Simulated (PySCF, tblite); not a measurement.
Species: C5H4F4O2.
Numbering: `[F:1][C@H:2]1[CH:3]=[C:4]([O:5][C:6]([F:7])([F:8])[F:9])[CH2:10][O:11]1` (hydrogens: H12 on C2; H13 on C3; H14, H15 on C10)

Jobs on this species (15 atoms, 86 electrons) with PySCF (density fitting) and tblite. Hardware of each: one thread, Arm Neoverse N1 (aarch64), shared host. The host was shared with other jobs, so the times are rough.

```tsv
level and settings	work	basis functions	SCF cycles	wall time
PBE0/pcSseg-1	shieldings, ring-centre shieldings, charges and field gradients	207	?	?
GFN2-xTB	Hessian by finite differences	–	–	–
GFN2-xTB	L-BFGS relaxation	–	–	–
```

Q: Fill in the missing figures.

A: 
- PBE0/pcSseg-1; shieldings, ring-centre shieldings, charges and field gradients: 70 s, 14 SCF cycles

Compound: C₅H₁₁AsGeO.
SMILES: `C=CC[C](=O)[GeH2][CH2][AsH2]`

Jobs on this species (19 atoms, 114 electrons) with PySCF (density fitting) and tblite. Hardware of each: an Arm Neoverse N1 with one thread, on a shared host. The host was shared with other jobs, so the times are rough.

```csv
level and settings,work,basis functions,SCF cycles,wall time
PBE0/pcSseg-1,"shieldings, charges and field gradients",239,?,?
GFN2-xTB,Hessian by finite differences,–,–,–
GFN2-xTB,L-BFGS relaxation,–,–,–
```

Q: Fill in the missing figures.

A: 
- PBE0/pcSseg-1; shieldings, charges and field gradients: 2.0 min, 13 SCF cycles

C3H13FSSi3.
SMILES: `F[C@@H]([SiH3])CC[SiH2]S[SiH3]`

Jobs on this species (21 atoms, 98 electrons) with PySCF (density fitting) and tblite. Hardware of each: one thread, Arm Neoverse V2 (aarch64), shared host. Other jobs ran on the host; a repeat could differ by tens of per cent or more.

| level and settings | work | basis functions | SCF cycles | wall time |
| --- | --- | --- | --- | --- |
| GFN2-xTB | L-BFGS relaxation | – | – | – |
| GFN2-xTB | Hessian by finite differences | – | – | – |
| PBE0/pcSseg-1 | shieldings, charges and field gradients, density and orbital grids written | 229 | 12 | 59 s |

**Question.** Fill in the missing figures.

**Answer.** 
